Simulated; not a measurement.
Calculated with an electronic-structure code (gas phase, PBE0-D4/def2-TZVP geometries, no zero-point term in ΔE). CCSD(T)/CBS adds triple-zeta CCSD(T) − MP2 to the extrapolated MP2 energy (def2 sets, frozen cores). This one scheme is used for every species. DFT in def2-TZVPP. B3LYP here is the variant with VWN-RPA as its local correlation; programs differ in this. One conformer a species, not always the lowest.

Consider the substitution at a C–O bond: `O=CO` + `O[SiH2]S` → `O=CS[SiH2]O` + H₂O.

| species | B3LYP-D4 energy (Eh) |
| --- | --- |
| `O=CO` | -189.85311 |
| `O[SiH2]S` | -765.49705 |
| `O=CS[SiH2]O` | -878.87376 |
| H₂O | -76.46698 |

(1) Work out ΔE.

Largest T1 diagnostic among the species: 0.016.

## Answers

(1) ΔE = (-878.87376) + (-76.46698) − (-189.85311) − (-765.49705) = 0.00942 Eh = +24.7 kJ/mol. CCSD(T)/CBS gives +19.3 kJ/mol.

From PBE to PBE0 (25 % exact exchange), in def2-TZVPP and without D4, ΔE moves by +4.9 kJ/mol. The D4 term adds −9.7 kJ/mol with B3LYP and −5.2 kJ/mol with PBE0; it sums over pairs of atoms, weighted by their polarisabilities, and B3LYP, whose exchange is more repulsive, gets the larger term. In def2-TZVPP, CCSD(T) changes the Hartree–Fock value by −28.3 kJ/mol (the triples alone add −5.7 kJ/mol) and MP2 changes it by −33.2 kJ/mol.

Wall times of runs on species here (3 to 9 atoms): PBE0-D4/def2-TZVPP single point (4 runs), 0.2 to 4.7 s each on 2 to 4 threads; PBE0-D4/def2-TZVP vibrational analysis (3 runs), 0.8 s to 1.9 min each on 2 threads. They ran on various AMD EPYC and Arm Neoverse processors (where recorded). Some hosts were shared with other jobs. The program was a development build.
